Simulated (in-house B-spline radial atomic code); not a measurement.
# BHandHLYP excitations of Bh⁷⁺

Method: BHandHLYP. Computed with a B-spline radial code for spherical atoms: linear response of the closed shell [Rn] 5f14 with the functional's adiabatic kernel; scalar-relativistic (spin-free one-electron X2C), finite nucleus, no spin-orbit coupling, no double excitations, S, P, D and F terms only; shells from n = 4 respond. Only terms of natural parity with L up to 3 were computed.

Spin-orbit coupling is strong here, so these LS terms don't match observed levels.

Command:
```bash
python run_td.py task.json out
```
Settings (radii: box in bohr, nucleus in fm):
```
Z                        107
electrons                100
configuration            [Rn] 5f14
hamiltonian              x2c
method                   bhandhlyp
box_radius               12.81
rms_radius               5.97332
intervals                68
```

Run time, properties included: 4.4 s on 1 thread of Intel(R) Xeon(R) 6975P-C (Granite Rapids), with other jobs on the host.

The lowest states, in the order of their Tamm-Dancoff energies; the method's threshold (minus the highest occupied level) is 129.02 eV. Labels give the largest channel, * marks a mixed state, and oscillator strengths are full-response dipole values. Semilocal kernels can invert the small singlet-triplet splittings of Rydberg terms. Energies in eV:

| state | full response | Tamm-Dancoff | oscillator strength |
| --- | --- | --- | --- |
| 5f → 6d 3P | 41.55 | 41.65 | - |
| 5f → 6d 3F | 42.81 | 42.87 | - |
| 5f → 6d 1F | 43.82 | 43.83 | - |
| 5f → 6d 1P | 44.30 | 44.46 | 0.0883 |
| 6p → 6d 3P | 46.35 | 46.42 | - |
| 6p → 6d 3F | 47.05 | 47.14 | - |
| 6p → 6d 1F | ? | ? | - |
| 5f → 7s 3F | ? | ? | - |
| 5f → 7s 1F | 50.96 | 50.97 | - |
| 6p → 7s 3P | 55.06 | 55.07 | - |

Where does 6p → 6d 1F lie?

At 49.14 eV in full response, 49.18 eV in Tamm-Dancoff.

Where does 5f → 7s 3F lie?

At 50.66 eV in full response, 50.67 eV in Tamm-Dancoff.

How large is the singlet-triplet splitting of 5f → 6d (F terms) in Tamm-Dancoff?

0.956 eV, from the unrounded values.

What polarisabilities and dispersion coefficient does the method give?

Dipole 2.457 bohr³, quadrupole 2.848 bohr⁵, C6 12.7 hartree·bohr⁶ for two such species.
